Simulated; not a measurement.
```yaml
crystal:
  periodic: [false, false, false]
  atoms:
    - {symbol: Ru, position_ang: [1.370315, -0.307461, 0.455312]}
    - {symbol: C, position_ang: [0.619537, -1.846207, 1.232414]}
    - {symbol: O, position_ang: [0.160294, -2.800335, 1.709623]}
    - {symbol: C, position_ang: [3.203243, -0.654366, 0.840596]}
    - {symbol: O, position_ang: [4.307304, -0.874782, 1.122552]}
    - {symbol: C, position_ang: [0.973672, 0.804128, 1.918951]}
    - {symbol: O, position_ang: [0.733361, 1.494014, 2.821903]}
    - {symbol: Ru, position_ang: [-0.949103, 0.405182, -1.055866]}
    - {symbol: C, position_ang: [-2.002397, 0.932300, -2.552908]}
    - {symbol: O, position_ang: [-2.684770, 1.249965, -3.436364]}
    - {symbol: C, position_ang: [-1.994408, -1.040887, -0.463107]}
    - {symbol: O, position_ang: [-2.640340, -1.936163, -0.102174]}
    - {symbol: C, position_ang: [-1.634279, 1.611141, 0.213578]}
    - {symbol: O, position_ang: [-2.056845, 2.360997, 0.993415]}
    - {symbol: Te, position_ang: [1.478965, 1.616211, -1.507259]}
    - {symbol: Te, position_ang: [1.115442, -1.013715, -2.190687]}
basis:
  gaussian: {orbitals: def2-TZVP, initial_orbitals: start.molden}
hamiltonian: {xc: pbe0, dispersion: d4}
scf: {omitted_lower_state_checks: [starts]}
output: {orbitals: {seedname: orbitals}}
```

The file start.molden holds the orbitals of an earlier run on this structure, at another level or in another basis.

```sh
$ dft run in.yaml --threads 4 --pin off --events-out ev --progress --plain --max-ram 6963MiB
```

(1) Does this run fit into the memory that it is given?

## Answers

(1) No. It has 552 basis functions, and the program plans for 8 GiB where 7 GiB are given.

The PBE0-D4/def2-TZVP single point behind this (16 atoms in its input) lasted 21 s of wall time on 4 threads of Arm Neoverse V1. The host was shared, and the program was a development build.
